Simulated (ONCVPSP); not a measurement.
## Cutoff test, U (Z = 92), ONCV

ONCVPSP 4.0.1 input, shortened (lines: element, Z, core and valence counts, functional; n l f; lmax; l rc ep ncon nbas qcut; lloc lpopt rc5 dvloc0; l nproj debl; icmod fcfact rcfact), PBEsol, scalar-relativistic:

```
  U 92.00   13    5  -116133      upf
    1    0    2.00
    2    0    2.00
    2    1    6.00
    3    0    2.00
    3    1    6.00
    3    2   10.00
    4    0    2.00
    4    1    6.00
    4    2   10.00
    4    3   14.00
    5    0    2.00
    5    1    6.00
    5    2   10.00
    5    3    3.00
    6    0    2.00
    6    1    6.00
    6    2    1.00
    7    0    2.00
    3
    0    2.75    0.00    5    9    4.20
    1    2.90    0.00    4    8    4.60
    2    4.00    0.00    3    8    4.30
    3    2.05    0.00    4    8    9.60
    4    5    1.95    0.00
    0    2    0.90
    1    3    2.60
    2    1    2.80
    3    2    1.90
    3    2.00    1.45
```

**Question.** For each optimised wave give the share of its norm inside rc, the residual kinetic energy above qcut (Ha) and the cutoffs (Ha) for errors of 10, 1, 0.1 and 0.01 mHa per electron.

**Answer.**

```tsv
wave	norm inside rc	residual KE	10 mHa	1 mHa	0.1 mHa	0.01 mHa
6s	0.988	5.8e-05	3.0	6.5	8.7	26.6
7s	0.152	8.6e-05	2.4	6.5	9.1	26.8
6p	0.945	3.5e-07	3.6	4.8	5.6	7.8
p projector 2	0.178	4.2e-05	4.0	5.4	9.5	22.8
p projector 3	0.157	6.5e-04	8.7	10.5	19.1	37.5
6d	0.751	9.1e-10	3.3	4.6	5.7	6.6
5f	0.820	5.8e-08	26.8	32.0	36.4	39.7
f projector 2	0.141	2.3e-07	27.1	33.0	37.7	41.2
```

The occupied waves need 32 Ha and 36 Ha for 1 and 0.1 mHa. Note: no bound ghost flagged; GHOST(+) flagged for s at 57.4 eV, p at 212.4 eV. 1 of 4 tests not solved or not reliable.

Cost: the ONCVPSP run behind this took 6.8 s (wall time) on one thread (processor not recorded).
